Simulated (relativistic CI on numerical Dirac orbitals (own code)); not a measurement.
## Line list: Forbidden lines, Fl LXXXIII

These numbers are calculated, not measured: Dirac-Coulomb-Breit CI, orbitals from a KLI potential per configuration, QED by a radiative potential, unscaled Slater integrals (own radial code, finite nucleus).

CI space (outside the closed core [Ar] 3d10): 4s²4p², 4s²4p4d, 4s4p³, 4s²4d², 4s²4p4f, 4p⁴, 4s4p²4d, 4s²4f², 4s4p²4f, 4s²4d4f, 4p²4d², 4s4p4d², 4p²4f², 4p³4d, 4s4p4d4f, 4p³4f. Levels of other configurations are missing.

| λ vac (nm) | Lower | Upper | Type | A (s⁻¹) | E lower (eV) | E upper (eV) |
| --- | --- | --- | --- | --- | --- | --- |
| 0.65513 | 4s²4p² ³P0 [1] | 4s²4p4f ³F2 [15] | E2 | 4.48e+10 | 0.00 | 1892.50 |
| 0.77252 | 4s4p²4d ³D2 [11] | 4p²4d² ³P0 [132] | E2 | 4.48e+10 | 1584.49 | 3189.43 |
| 0.77737 | 4s4p²4d ³D1 [10] | 4p²4d² ³F2 [124] | E2 | 1.36e+10 | 1576.42 | 3171.33 |
| 0.78133 | 4s4p²4d ³D2 [11] | 4p²4d² ³F2 [124] | E2 | 2.94e+10 | 1584.49 | 3171.33 |
| 0.78249 | 4s²4p² ³P0 [1] | 4s4p²4d ³D2 [11] | E2 | 1.46e+10 | 0.00 | 1584.49 |
| 0.78770 | 4s²4p² ¹D2 [3] | 4s4p²4d ³G4 [42] | E2 | 1.26e+10 | 1062.82 | 2636.83 |
| 0.79287 | 4s²4p4d ³F°3 [9] | 4s4p4d² ³G°5 [102] | E2 | 8.97e+09 | 1565.95 | 3129.69 |
| 0.79376 | 4s²4p4f ³G3 [14] | 4s4p4d4f ³I5 [181] | E2 | 1.21e+10 | 1879.24 | 3441.22 |
| 1.1411 | 4s²4p² ³P1 [2] | 4s²4p² ¹S0 [21] | M1 | 9.49e+09 | 1055.88 | 2142.38 |
| 1.1485 | 4s²4p² ¹D2 [3] | 4s²4p² ¹S0 [21] | E2 | 5.15e+09 | 1062.82 | 2142.38 |
| 1.1588 | 4s²4p² ³P1 [2] | 4s²4p² ³P2 [20] | E2 | 1.55e+09 | 1055.88 | 2125.77 |
| 1.1588 | 4s²4p² ³P1 [2] | 4s²4p² ³P2 [20] | M1 | 4.57e+09 | 1055.88 | 2125.77 |
| 1.1664 | 4s²4p² ¹D2 [3] | 4s²4p² ³P2 [20] | E2 | 3.46e+09 | 1062.82 | 2125.77 |
| 1.1664 | 4s²4p² ¹D2 [3] | 4s²4p² ³P2 [20] | M1 | 4.56e+09 | 1062.82 | 2125.77 |
| 1.1666 | 4s²4p² ³P0 [1] | 4s²4p² ¹D2 [3] | E2 | 1.90e+09 | 0.00 | 1062.82 |
| 1.1742 | 4s²4p² ³P0 [1] | 4s²4p² ³P1 [2] | M1 | 5.98e+09 | 0.00 | 1055.88 |
| 1.1829 | 4s²4p4d ³P°2 [8] | 4s²4p4d ³F°4 [36] | E2 | 1.44e+09 | 1563.34 | 2611.49 |
| 1.1858 | 4s²4p4d ³F°3 [9] | 4s²4p4d ³F°4 [36] | E2 | 7.78e+08 | 1565.95 | 2611.49 |
| 1.1858 | 4s²4p4d ³F°3 [9] | 4s²4p4d ³F°4 [36] | M1 | 4.56e+09 | 1565.95 | 2611.49 |
| 1.1928 | 4s4p²4d ³D3 [12] | 4s4p²4d ³G5 [57] | E2 | 1.77e+09 | 1776.94 | 2816.34 |

Terms are leading LS components. Brackets give the number of a level in order of energy, since labels repeat. The list gives strong lines, with weight on those to low levels, among the lowest 200 of 878 levels, so that lines to higher ones, which can be the strongest, are missing. Levels whose partners in the same complex of configurations lie outside the list can be far off, and so can their lines. Rates are taken at the computed energies, electric ones in the length gauge.

At this charge energies of transitions that change n are usually good to better than 1 %, and those within a shell (Δn = 0) to a few per cent.

LS names give the leading component of a level, which can be under half, so a name can repeat, a term be missing and a line seem to break the LS rules.

Run time: the calculation behind this took 0.66 s on one thread (processor not recorded).
